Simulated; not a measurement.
The cluster Cs₃H₃⁻. Total charge -1; doublet. Geometry relaxed at r2SCAN-D4/def2-TZVPD.

Cartesian coordinates in Å:
```
Cs 0.866 -3.145 1.058
Cs -2.621 -0.405 -0.859
Cs 1.034 1.581 2.050
H 0.368 0.939 -1.102
H 0.416 1.536 -1.570
H -0.063 -0.506 0.424
```

In the def2 sets Cs takes a core potential; there is no spin–orbit coupling. The charge -1 doublet is spin-contaminated (final ⟨S²⟩ up to 1.50, 0.75 for a pure state). In the doublet, H4 and H5 lie 0.76 Å apart (atoms count from 1), so H2 has formed as a molecule. The structure comes from a short search, and lower isomers may exist.

(1) Estimate the harmonic wavenumbers at UKS r2SCAN-D4/def2-TZVPD (unscaled). Is this a minimum?

Results:

(1) 18, 22, 29, 55, 113, 123, 319, 545, 601, 691, 694, 4063 cm⁻¹. Yes, no mode is imaginary beyond noise. Zero-point energy 43.5 kJ/mol. It took 2.3 min on 4 threads of Arm Neoverse V2 on a shared host.
